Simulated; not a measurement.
Tuning the range parameter of LC-ωPBE so that −HOMO meets the ionisation energy; basis def2-SVP. System: `Sc1cc2sc(-c3cc4sc(-c5cc6sc(-c7cc8sc(S)cc8s7)cc6s5)cc4s3)cc2s1`. The state is a singlet with charge 0. Geometry: PBE-D4/def2-SVP. The ionised state is a doublet.

Geometry of the singlet:

```xyz
44

S    12.0261    2.4765    4.7924
C    10.4550    2.0772    4.1042
C     9.4122    1.4320    4.7566
C     8.2464    1.3856    3.9467
S     6.6459    0.7269    4.1336
C     6.2016    1.2267    2.4968
C     4.8791    0.9560    1.9853
C     4.2474    1.5544    0.8929
C     2.9543    1.0216    0.6819
S     1.6744    1.3177   -0.4614
C     0.6446    0.1009    0.3099
C    -0.6692   -0.1557   -0.2196
C    -1.2924    0.4412   -1.3188
C    -2.5914   -0.0760   -1.5297
S    -3.8618    0.2226   -2.6819
C    -4.8983   -0.9928   -1.9195
C    -6.2112   -1.2466   -2.4575
C    -6.7854   -0.7304   -3.6203
C    -8.0983   -1.2246   -3.8221
S    -9.3314   -0.9993   -5.0305
C   -10.4394   -2.0595   -4.1524
S   -12.0157   -2.4753   -4.8185
C    -9.8687   -2.5848   -2.9997
C    -8.5420   -2.1123   -2.8187
S    -7.3122   -2.3386   -1.6065
C    -4.2773   -1.5894   -0.8196
C    -2.9797   -1.0688   -0.6042
S    -1.7089   -1.3651    0.5493
C     1.2766   -0.4969    1.4033
C     2.5760    0.0242    1.6070
S     3.8601   -0.2752    2.7440
C     7.2479    1.8850    1.8494
C     8.3956    1.9816    2.6759
S     9.9950    2.6464    2.4952
H    12.7866    1.6811    3.9797
H     9.5143    1.0133    5.7656
H     4.7072    2.3567    0.3026
H    -0.8115    1.2155   -1.9308
H    -6.2591   -0.0387   -4.2912
H   -12.6087   -1.2529   -4.6570
H   -10.4083   -3.2660   -2.3300
H    -4.7547   -2.3728   -0.2163
H     0.8029   -1.2757    2.0154
H     7.1764    2.2542    0.8188
```

Single mean-field runs in def2-SVP are fitted with def2-universal-jkfit. At LC-ωPBE (ω = 0.30 bohr⁻¹)/def2-SVP the charge 1 doublet is spin-contaminated (final ⟨S²⟩ up to 0.89, 0.75 for a pure state).

```
ω (1/bohr)  HOMO (eV)  LUMO (eV)  vertical IE (eV)  HOMO + IE (eV)
       0.1      -5.82      -1.79              6.13            0.32
      0.15      -6.26      -1.45              6.32            0.06
       0.2      -6.63      -1.23              6.49           -0.14
       0.3      -7.16      -1.01              6.73           -0.43
```

Problem. Where does the tuning condition hold?

Solution. Near ω = 0.16 bohr⁻¹, by linear interpolation.

Run times: 8 timed runs behind this (inputs of 44 atoms) took 9.5 to 22 s of wall time each (median 17 s), on one NVIDIA H100 GPU, with 2 threads of AMD EPYC 7R13. Launch command: `dft run in.yaml --threads 2 --pin off --events-out ev --progress --plain --max-ram 32768MiB --backend cuda --devices 0, --max-vram 18GiB`. The hosts and some GPUs were shared, so the times are rough. The program was a development build.
